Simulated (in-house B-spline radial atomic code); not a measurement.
Inner levels of tennessine as electrons are removed. A shift is the extra binding of the orbital against the neutral atom ([Rn] 5f14 6d10 7s2 7p5). Computed with a B-spline radial code for spherical atoms: non-relativistic Hartree-Fock, average of the configuration, point nuclei.

For ions that NIST doesn't list, the configuration is carried over from the isoelectronic series.

This level leaves out relativity, spin-orbit splitting included, which matters for heavy ions.

| ion | configuration | shift of 3p (eV) | shift of 3s (eV) | shift of 4s (eV) | radius of 3p (bohr) | radius of 3s (bohr) | radius of 4s (bohr) | Σ<r²> (bohr²) | change of density at nucleus (bohr⁻³) |
| --- | --- | --- | --- | --- | --- | --- | --- | --- | --- |
| Ts60+ | [Kr] 4d10 4f11 | 2710.3 | 2701.26 | 2498.04 | 0.1227 | 0.13007 | 0.25912 | 2.1686 | -1941.8 |
| Ts61+ | [Kr] 4d10 4f10 | 2827.76 | 2818.13 | 2590.65 | 0.12262 | 0.12999 | 0.25821 | 2.0954 | -1826.28 |
| Ts62+ | [Kr] 4d10 4f9 | 2946.41 | 2936.16 | 2683.94 | 0.12253 | 0.1299 | 0.2573 | 2.0239 | -1708.58 |
| Ts63+ | [Kr] 4d10 4f8 | 3066.23 | 3055.33 | 2777.93 | 0.12244 | 0.12982 | 0.2564 | 1.954 | -1588.7 |
| Ts64+ | [Kr] 4d10 4f7 | 3187.22 | 3175.64 | 2872.59 | 0.12235 | 0.12972 | 0.25549 | 1.8857 | -1466.61 |
| Ts65+ | [Kr] 4d10 4f6 | ? | ? | ? | ? | ? | ? | ? | ? |
| Ts66+ | [Kr] 4d10 4f5 | ? | ? | ? | ? | ? | ? | ? | ? |
| Ts67+ | [Kr] 4d10 4f4 | ? | ? | ? | ? | ? | ? | ? | ? |
| Ts68+ | [Kr] 4d10 4f3 | 3682.71 | 3668.11 | 3258 | 0.12196 | 0.12934 | 0.2519 | 1.6271 | -956.29 |
| Ts69+ | [Kr] 4d10 4f2 | 3809.44 | 3794 | 3356.02 | 0.12186 | 0.12924 | 0.25101 | 1.5659 | -823.24 |
| Ts70+ | [Kr] 4d10 4f1 | 3937.3 | 3920.99 | 3454.72 | 0.12176 | 0.12913 | 0.25012 | 1.506 | -687.98 |
| Ts71+ | [Kr] 4d10 | 4066.28 | 4049.08 | 3554.07 | 0.12165 | 0.12903 | 0.24924 | 1.4474 | -550.51 |
| Ts72+ | [Kr] 4d9 | 4186.58 | 4167.94 | 3647.5 | 0.12153 | 0.12892 | 0.24852 | 1.3778 | -392.07 |

Problem. Fill in the row of Ts65+.

Solution. shift of 3p (eV): 3309.36; shift of 3s (eV): 3297.07; shift of 4s (eV): 2967.93; radius of 3p (bohr): 0.12226; radius of 3s (bohr): 0.12963; radius of 4s (bohr): 0.25459; Σ<r²> (bohr²): 1.8189; change of density at nucleus (bohr⁻³): -1342.33.

Problem. Fill in the row of Ts66+.

Solution. shift of 3p (eV): 3432.67; shift of 3s (eV): 3419.64; shift of 4s (eV): 3063.95; radius of 3p (bohr): 0.12216; radius of 3s (bohr): 0.12954; radius of 4s (bohr): 0.25369; Σ<r²> (bohr²): 1.7535; change of density at nucleus (bohr⁻³): -1215.85.

Problem. Fill in the row of Ts67+.

Solution. shift of 3p (eV): 3557.12; shift of 3s (eV): 3543.32; shift of 4s (eV): 3160.64; radius of 3p (bohr): 0.12206; radius of 3s (bohr): 0.12944; radius of 4s (bohr): 0.25279; Σ<r²> (bohr²): 1.6896; change of density at nucleus (bohr⁻³): -1087.18.

Cost: 14 timed runs behind this took 0.05 to 0.22 s of wall time each (median 0.08 s), on one thread (processor not recorded).
